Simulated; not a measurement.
Problem. Coulomb parameter of the 6d shell of the bohrium ion Bh3+ in the model configuration [Rn] 5f14 6d3 7p1, as a second difference U = [E(n + 1) + E(n - 1) - 2 E(n)] / (1)^2 with all orbitals relaxed. "Bare": the charge of the atom changes with n. "Screened": the 7p shell takes up the change at fixed total charge, which measures U(6d,6d) + U(7p,7p) - 2 U(6d,7p). Method: scalar-relativistic Kohn-Sham, BLYP, spin-unpolarised, spherical densities, point nucleus; computed with a radial shooting solver on a logarithmic mesh with Libxc functionals. Estimate both.

Solution. U(bare) = 11.090 eV, U(screened by 7p) = 1.502 eV, against the Slater integral F0(6d,6d) = 13.197 eV with frozen orbitals.

Cost: 5 timed runs behind this needed 0.22 to 0.23 s of wall time each (median 0.23 s), on one thread (processor not recorded).
